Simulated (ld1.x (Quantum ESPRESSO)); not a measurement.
## Building the PAW potential for uranium (U) (PBEsol, scalar-relativistic).

* Element: uranium
* Generator: ld1.x (Quantum ESPRESSO) 7.5
* Type: PAW
* Functional: PBEsol
* Relativity: scalar-relativistic
* Frozen core: [Xe] 4f14 5d10
* Valence charge: 14
* Reference configuration: 5f4 6s2 6p6 6d0 7s2 7p0
* Partial waves: 6s (bound): rcut 1.90, rcutus 2.10 bohr; 7s (bound): rcut 1.90, rcutus 2.10 bohr; 6p (bound): rcut 3.25, rcutus 3.60 bohr; 7p (bound, empty): rcut 3.25, rcutus 3.60 bohr; 6d (bound, empty): rcut 0.70, rcutus 0.90 bohr; 6d channel at 0.25 Ry: rcut 0.70, rcutus 0.90 bohr; 5f (bound): rcut 1.25, rcutus 1.30 bohr; 5f channel at 0.3 Ry: rcut 1.25, rcutus 1.30 bohr
* Local potential: all-electron potential smoothed inside 1.35 bohr (lloc = -2)
* Core correction: Bessel-smoothed model core inside 0.45 bohr
* Augmentation charge: BESSEL, radius 0.65 bohr

Poles of the logarithmic derivatives, all-electron (AE) and pseudo (PS). s: poles at -3.3, 0.7 (AE) and -3.3, 0.7, 1.5 (PS) Ry. p: poles at -1.5, 1.8 (AE) and -1.5, -0.6, 0.7 (PS) Ry. d: poles at 0.3, 3.5 (AE) and 0.3, 3.5 (PS) Ry. f: poles at -0.0, 2.3 (AE) and -0.0, 2.3 (PS) Ry. Test radius 3.89 bohr.

- Ghost test: ghost state, extra bound levels that the all-electron valence spectrum of the same l lacks: d at -95.3 eV (p not tested); a true bound ghost makes a file unfit for plane-wave use (spherical-Bessel basis up to 400 Ry, 20 bohr box)
- Configuration tests: test run stopped at test 1 of 7 (negative rho)
- Lowest eigenvalue of the overlap operator: -0.62 (p channel); it is negative, so in a basis up to 400 Ry S is not positive definite and the file is unfit for use

Note: ghost state, extra bound levels that the all-electron valence spectrum of the same l lacks: d at -95.3 eV (p not tested). A true bound ghost makes a file unfit for plane-wave use. Its overlap operator is not positive definite in a basis up to 400 Ry (lowest eigenvalue p -0.62), so the file is unfit for use: the generalised eigenproblem breaks down once the basis is large enough, and its test numbers describe a broken file. The 6d radius (0.90 bohr) lies inside the outermost node of the all-electron wave (1.08 bohr), which a nodeless pseudo-wave cannot match soundly.

Time and hardware: the calculation behind this took 2.1 s on one thread (processor not recorded).
